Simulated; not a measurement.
Relaxation of Be(Me) (intended: SMILES [Be][CH3]; every atom displaced at random, sigma 0.10 A). Method: CAM-B3LYP/def2-TZVP, unrestricted.

Input:
```yaml
crystal:
  periodic: [false, false, false]
  atoms:
    - { symbol: Be, position_ang: [-1.2591, -0.6332, -0.9062] }
    - { symbol: C, position_ang: [0.0909, 0.1064, 0.2123] }
    - { symbol: H, position_ang: [0.6329, -0.6587, 0.6278] }
    - { symbol: H, position_ang: [-0.3701, 0.5706, 0.7248] }
    - { symbol: H, position_ang: [0.9055, 0.6149, -0.6588] }
basis:
  gaussian: { orbitals: def2-TZVP }
hamiltonian:
  xc: cam_b3lyp
magnetization:
  spin_polarized: true
  initial_magnetization: 1
relax:
  f_tol: 0.004
  max_steps: 150
  escape_saddle: false
```

Output:

```
[...]
integrals: 0.01 GiB planned
453 factors; their error is unknown
integrals: 0.04 GiB planned
200 factors; integrals over basis functions are off by at most 2.8e-6 eV
mean field: 0.18 GiB planned
mean field evaluation 1: about -1474.4207 eV, gradient 3.9e1 eV
mean field evaluation 2: about -1472.6823 eV, gradient 4.0e1 eV
mean field evaluation 4: about -1481.8376 eV, gradient 5.1e-1 eV
mean field evaluation 8: about -1481.8404 eV, gradient 1.6e-1 eV
mean field evaluation 16: about -1481.8407 eV, gradient 1.2e-4 eV
mean field -1481.84071539 eV, -54.4566418629 hartree, gradient 3.1e-5 eV, S^2 0.753045; 0 other end points of the search recorded, 0 dependent functions left out
the calculation of the forces begins
reference -1481.84082451 eV, -54.4566458730 hartree; 7, 6 occupied and 61, 62 virtual orbitals, 453 factors
relax step   1: F+E_penalty+E_count = -1481.84071539 eV  Δ(F+E_penalty+E_count) = +0.000e0 eV  max|allowed force component| = 1.715e1 eV/Å  Δτ_max = 0.0000 Å  (30 SCF iters, accepted)
these checks for a lower state are left out or cut short: starts, cluster_reference, orbital_swaps, neighbouring_geometries, increment
integrals: 0.01 GiB planned
453 factors; their error is unknown
integrals: 0.04 GiB planned
200 factors; integrals over basis functions are off by at most 2.2e-6 eV
mean field: 0.18 GiB planned
mean field -1484.61722497 eV, -54.5586767079 hartree, gradient 1.5e-5 eV, S^2 0.751327; 0 other end points of the search recorded, 0 dependent functions left out
the calculation of the forces begins
reference -1484.61733414 eV, -54.5586807198 hartree; 7, 6 occupied and 61, 62 virtual orbitals, 453 factors
relax step   2: F+E_penalty+E_count = -1484.61722497 eV  Δ(F+E_penalty+E_count) = -2.777e0 eV  max|allowed force component| = 3.174e0 eV/Å  Δτ_max = 0.1732 Å  (37 SCF iters, accepted)
these checks for a lower state are left out or cut short: starts, cluster_reference, orbital_swaps, neighbouring_geometries, increment
integrals: 0.01 GiB planned
453 factors; their error is unknown
integrals: 0.04 GiB planned
200 factors; integrals over basis functions are off by at most 2.1e-6 eV
mean field: 0.18 GiB planned
mean field evaluation 32: about -1484.7529 eV, gradient 1.4e-5 eV
mean field -1484.75294435 eV, -54.5636643031 hartree, gradient 1.4e-5 eV, S^2 0.750901; 0 other end points of the search recorded, 0 dependent functions left out
the calculation of the forces begins
reference -1484.75305371 eV, -54.5636683221 hartree; 7, 6 occupied and 61, 62 virtual orbitals, 453 factors
relax step   3: F+E_penalty+E_count = -1484.75294435 eV  Δ(F+E_penalty+E_count) = -1.357e-1 eV  max|allowed force component| = 3.018e-1 eV/Å  Δτ_max = 0.0606 Å  (32 SCF iters, accepted)
these checks for a lower state are left out or cut short: starts, cluster_reference, orbital_swaps, neighbouring_geometries, increment
integrals: 0.01 GiB planned
453 factors; their error is unknown
integrals: 0.04 GiB planned
200 factors; integrals over basis functions are off by at most 2.2e-6 eV
mean field: 0.18 GiB planned
mean field -1484.76330408 eV, -54.5640450162 hartree, gradient 2.4e-5 eV, S^2 0.750911; 0 other end points of the search recorded, 0 dependent functions left out
the calculation of the forces begins
reference -1484.76341361 eV, -54.5640490412 hartree; 7, 6 occupied and 61, 62 virtual orbitals, 453 factors
relax step   4: F+E_penalty+E_count = -1484.76330408 eV  Δ(F+E_penalty+E_count) = -1.036e-2 eV  max|allowed force component| = 5.150e-2 eV/Å  Δτ_max = 0.0321 Å  (30 SCF iters, accepted)
these checks for a lower state are left out or cut short: starts, cluster_reference, orbital_swaps, neighbouring_geometries, increment
integrals: 0.01 GiB planned
453 factors; their error is unknown
integrals: 0.04 GiB planned
200 factors; integrals over basis functions are off by at most 2.2e-6 eV
mean field: 0.18 GiB planned
mean field -1484.76365391 eV, -54.5640578723 hartree, gradient 1.1e-5 eV, S^2 0.750912; 0 other end points of the search recorded, 0 dependent functions left out
the calculation of the forces begins
reference -1484.76376341 eV, -54.5640618965 hartree; 7, 6 occupied and 61, 62 virtual orbitals, 453 factors
relax step   5: F+E_penalty+E_count = -1484.76365391 eV  Δ(F+E_penalty+E_count) = -3.498e-4 eV  max|allowed force component| = 2.736e-3 eV/Å  Δτ_max = 0.0051 Å  (34 SCF iters, accepted)
integrals: 0.01 GiB planned
453 factors; their error is unknown
integrals: 0.04 GiB planned
200 factors; integrals over basis functions are off by at most 2.2e-6 eV
mean field: 0.18 GiB planned
mean field evaluation 64: about -1484.7637 eV, gradient 1.4e-5 eV
mean field -1484.76365391 eV, -54.5640578723 hartree, gradient 1.7e-5 eV, S^2 0.750912; 1 other end points of the search recorded, 0 dependent functions left out
the calculation of the forces begins
reference -1484.76376341 eV, -54.5640618965 hartree; 7, 6 occupied and 61, 62 virtual orbitals, 453 factors
Total energy: -1484.76376341 eV, -54.5640618965 hartree
Atom 0 at    -1.148064    -0.642385    -0.882939 Å, force     0.000627     0.000286     0.000820 eV/Å
Atom 1 at     0.069886     0.039096     0.053766 Å, force    -0.000234    -0.000696    -0.000446 eV/Å
Atom 2 at     0.631477    -0.725939     0.597289 Å, force     0.000574    -0.002736     0.000442 eV/Å
Atom 3 at    -0.336582     0.734754     0.793288 Å, force    -0.002240     0.001855     0.001234 eV/Å
Atom 4 at     0.783383     0.594475    -0.561504 Å, force     0.001273     0.001291    -0.002050 eV/Å
Dipole moment:     0.048795     0.027301     0.037523 e Å
```

Vibrations at the relaxed geometry, end of the output:

```
mean field: 0.18 GiB planned
mean field evaluation 192: about -1484.7636 eV, gradient 5.4e-2 eV
mean field -1484.76362024 eV, -54.5640566348 hartree, gradient 1.8e-6 eV, S^2 0.750914; 0 other end points of the search recorded, 0 dependent functions left out
the calculation of the forces begins
reference -1484.76372975 eV, -54.5640606595 hartree; 7, 6 occupied and 61, 62 virtual orbitals, 453 factors
Total energy: -1484.76376371 eV, -54.5640619073 hartree
Atom 0 at    -1.148064    -0.642385    -0.882939 Å, force     0.000625     0.000283     0.000815 eV/Å
Atom 1 at     0.069886     0.039096     0.053766 Å, force    -0.000238    -0.000696    -0.000440 eV/Å
Atom 2 at     0.631477    -0.725939     0.597289 Å, force     0.000576    -0.002736     0.000443 eV/Å
Atom 3 at    -0.336582     0.734754     0.793288 Å, force    -0.002237     0.001857     0.001235 eV/Å
Atom 4 at     0.783383     0.594475    -0.561504 Å, force     0.001274     0.001292    -0.002053 eV/Å
Dipole moment:     0.048795     0.027301     0.037523 e Å
Vibrations: 583.01 583.07 874.73 1231.08 1443.73 1443.76 3029.13 3100.08 3100.17 cm⁻¹, zero-point energy 0.953981 eV
```

Outcome: the intended bonds are there; minimum. <S²> = 0.75. Bonds are judged by distance (1.2 times the sum of covalent radii, 1.32 for bridging hydrogen, 1.5 where pieces are held stiffly; atoms across a flat four-ring of two O, N, S or halogen bridges, and doubly bridged s-block atoms, are not joined).
